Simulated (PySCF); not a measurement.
A single-point calculation

[Pb(CN)3]+ (singlet). PySCF 2.14.0, RKS PBE0, Pb def2-SVP with ECP60, C def2-SVP, N def2-SVP; non-relativistic Hamiltonian with scalar-relativistic core potentials where named; density fitting; no spin-orbit coupling. Purpose: singlet excitations, Tamm-Dancoff PBE0.

```python
mol = gto.M(atom='''
Pb     0.54007    -0.00000     0.00000
C     -0.53081     0.00000     1.84377
N     -1.12131     0.00000     2.85168
C     -0.53081    -0.00000    -1.84377
N     -1.12131    -0.00000    -2.85168
C      2.67218     0.00000    -0.00000
N      3.84029     0.00000     0.00000''',
    basis={'Pb': 'def2-SVP', 'C': 'def2-SVP', 'N': 'def2-SVP'},
    ecp={'Pb': 'def2-SVP'},
    charge=1, spin=0)
mf = dft.RKS(mol, xc='PBE0')
mf.grids.atom_grid = (50, 194)
mf = mf.density_fit()  # fitting sets: Pb def2-universal-JKFIT, C def2-universal-JKFIT, N def2-universal-JKFIT
mf.conv_tol = 1e-08; mf.max_cycle = 55
mf.kernel(dm0)  # dm0: converged density of the relaxed state
td = mf.TDA(); td.nstates = 8; td.kernel()
```

Run from Python with OMP_NUM_THREADS=2; the lines above give its settings. Where DIIS fails, smearing, a level shift and second-order steps follow.
It took 44 s on 2 threads of Arm Neoverse V2 (shared host), from an already converged density.

Task: Where do the frontier levels lie, over both spins?

Result: HOMO -15.79 eV, LUMO -10.37 eV. 

Task: What are the Mulliken charges and spins?

Result: 
| atom | charge (e) | spin (e) |
| --- | --- | --- |
| Pb1 | 1.214 | 0.000 |
| C2 | -0.226 | 0.000 |
| N3 | 0.154 | 0.000 |
| C4 | -0.226 | 0.000 |
| N5 | 0.154 | 0.000 |
| C6 | -0.226 | 0.000 |
| N7 | 0.155 | 0.000 |

Task: Which singlet excitations follow (Tamm-Dancoff, 8 states)?

Result: 
| state | eV | oscillator strength |
| --- | --- | --- |
| 1 | 4.17 | 0.0000 |
| 2 | 4.17 | 0.0000 |
| 3 | 4.25 | 0.0000 |
| 4 | 4.53 | 0.0085 |
| 5 | 4.54 | 0.0083 |
| 6 | 4.67 | 0.0000 |
| 7 | 4.67 | 0.0000 |
| 8 | 4.73 | 0.0000 |
Functionals without range separation put charge-transfer states too low; the basis has no diffuse functions.

The geometry was relaxed with r2SCAN (Pb def2-SVP with ECP60, C def2-SVP, N def2-SVP).
